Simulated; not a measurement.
Bk+, configuration [Rn] 5f9 7s1 (the NIST ground configuration). Calculated with a radial shooting solver on a logarithmic mesh with Libxc functionals: scalar-relativistic Kohn-Sham, r2SCAN, spin-polarised, spherical densities, finite nucleus; open shells are filled with parallel spins first (spin-orbit coupling, left out, can overturn this in heavy ions); meta-GGA in the generalised Kohn-Sham scheme; Fermi nuclear charge, rms radius 5.82 fm (estimated from 0.836 A^(1/3) + 0.57 fm).

Unscreened Slater integrals over Kohn-Sham orbitals (cm^-1). They are taken over the spin-up orbitals.

\begin{tabular}{lr}
integral & value \\ \hline
F0(7s,7s) & 54649 \\
F0(7s,5f) & 68902 \\
G3(7s,5f) & 3979.3 \\
F0(7s,6p) & 66900 \\
G1(7s,6p) & 6642.1 \\
F0(7s,6s) & 68424 \\
G0(7s,6s) & 2533.7 \\
F0(5f,5f) & 166140 \\
F2(5f,5f) & 81206 \\
F4(5f,5f) & 52623 \\
F6(5f,5f) & 38499 \\
F0(5f,6p) & 133110 \\
F2(5f,6p) & 58637 \\
G2(5f,6p) & 39339 \\
G4(5f,6p) & 28756 \\
F0(5f,6s) & 154590 \\
G3(5f,6s) & 48470 \\
F0(6p,6p) & 118420 \\
F2(6p,6p) & 64428 \\
F0(6p,6s) & 130310 \\
G1(6p,6s) & 79865 \\
F0(6s,6s) & 148420 \\
\end{tabular}

Derived for the open shells (J is the average intra-shell exchange parameter used in DFT+U). 5f: F4/F2 = 0.648, F6/F2 = 0.474, J = (286 F2 + 195 F4 + 250 F6)/6435 = 6699 cm^-1.

Cost: the calculation behind this needed 0.36 s of wall time on one thread (processor not recorded).
